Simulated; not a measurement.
The numbers below are computed, except where a source is named.
Kinetic energies: the exact non-interacting value of the Kohn-Sham orbitals and orbital-free approximations, as 100 (|E| - |E exact|)/|E exact|, negative where the magnitude is too small. Species: Be3+ 1s1; No [Rn] 5f14 7s2; Tl3+ [Xe] 4f14 5d10; Au+ [Xe] 4f14 5d10; Ar3+ [Ne] 3s2 3p3. Level of theory: non-relativistic Kohn-Sham, PBE, spin-polarised, spherical densities, point nucleus (a radial shooting solver on a logarithmic mesh with Libxc functionals). Every spin shell is full or empty, so the densities are truly spherical. Functionals are evaluated on that one density, not self-consistently.

functional,Be3+,No,Tl3+,Au+,Ar3+
exact (hartree),7.97452,32788.6,18959.3,17864.5,523.750
Thomas-Fermi,-8.41,-4.26,-4.60,-4.65,-7.10
von Weizsacker,0.00,-67.39,-64.74,-64.44,-40.96
TF + vW/9,+2.70,-0.63,-0.68,-0.69,-0.54
TF + vW/5,+11.59,+2.27,+2.45,+2.47,+4.71
LC94,+2.20,+0.04,+0.02,+0.01,+0.16
revAPBEK,+2.94,+0.18,+0.18,+0.17,+0.62
DePristo-Kress,+2.82,-0.19,-0.20,-0.21,+0.08
Ernzerhof,+6.58,-0.45,-0.47,-0.48,+0.06

Run times: 5 timed runs behind this took 0.04 to 0.24 s of wall time each (median 0.19 s), on one thread (processor not recorded).
